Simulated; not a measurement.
Consider the ligand exchange at a B–S bond: `COB(O)S` + H–F → `COB(O)F` + H₂S.

Gas-phase electronic energies from the program, PBE0-D4/def2-TZVP geometries. CCSD(T)/CBS is the MP2 limit (def2-TZVPP, def2-QZVPP) plus CCSD(T) − MP2 in def2-TZVPP, frozen cores. This one scheme is used for every species. DFT in def2-TZVPP. B3LYP here is the variant with VWN-RPA as its local correlation; programs differ in this. One conformer a species, not always the lowest.

`COB(O)S`:

Cartesian coordinates in Å:
```
C -0.373 -0.820 1.325
O 0.434 -0.728 0.170
B 0.316 0.295 -0.716
O 1.122 0.327 -1.810
S -0.907 1.628 -0.462
H -1.432 -0.892 1.060
H -0.228 0.047 1.976
H -0.080 -1.720 1.864
H 1.719 -0.428 -1.828
H -0.569 2.290 -1.579
```

H–F:

Cartesian coordinates in Å:
```
F -0.092 -0.014 0.450
H 0.092 0.014 -0.450
```

`COB(O)F`:

Cartesian coordinates in Å:
```
C -0.215 0.651 -1.177
O -0.899 0.106 -0.066
B -0.253 -0.492 0.950
O 1.102 -0.618 0.986
F -0.994 -0.975 1.951
H -0.560 0.149 -2.083
H 0.866 0.532 -1.087
H -0.457 1.713 -1.251
H 1.410 -1.067 1.776
```

H₂S:

Cartesian coordinates in Å:
```
S -0.614 0.046 -0.071
H 0.230 -0.986 0.081
H 0.384 0.940 -0.010
```

```tsv
level	ΔE (kJ/mol)	difference from CCSD(T)/CBS
PBE-D4	-69.5	5.4
PBE0-D4	-73.5	1.4
B3LYP-D4	-83.1	-8.2
ωB97M-V	-82.4	-7.5
PBE	-74.6	0.3
HF/def2-TZVPP	-108.7	-33.8
SCS-MP2/def2-TZVPP	-79.7	-4.8
MP2/def2-QZVPP	-69.3	5.6
SCS-MP2/def2-QZVPP	-77.6	-2.7
MP2/CBS(def2)	-67.1	7.8
CCSD(T)/CBS	-74.9	0
```

Largest T1 diagnostic among the species: 0.012.

The D4 term adds +8.5 kJ/mol with B3LYP and +4.5 kJ/mol with PBE0; it sums over pairs of atoms, weighted by their polarisabilities, and B3LYP, whose exchange is more repulsive, gets the larger term. From PBE to PBE0 (25 % exact exchange), in def2-TZVPP and without D4, ΔE moves by −3.4 kJ/mol.

CCSD(T)/CBS has its own doubt, a few kJ/mol and more with outer-core shells, so smaller differences from it don't rank the levels.

Wall times of runs on species here (2 to 10 atoms): B97M-V/def2-TZVPP single point (3 runs), 0.45 to 16 s each on 2 threads; PBE0-D4/def2-TZVPP single point (4 runs), 0.15 to 6 s each on 2 threads; B3LYP-D4/def2-TZVPP single point (4 runs), 0.25 to 9.6 s each on 2 threads; CCSD(T)/def2-TZVPP single point (4 runs), 0.25 s to 2.7 min each on 2 threads, plus one NVIDIA H100 GPU for one of the runs; wB97M-V/def2-TZVPP single point (4 runs), 0.55 to 18 s each on 2 threads; MP2/def2-QZVPP single point, 39 s on 2 threads. The processor was AMD EPYC 7R13 (where recorded). Some hosts and some GPUs were shared, and the program was a development build.
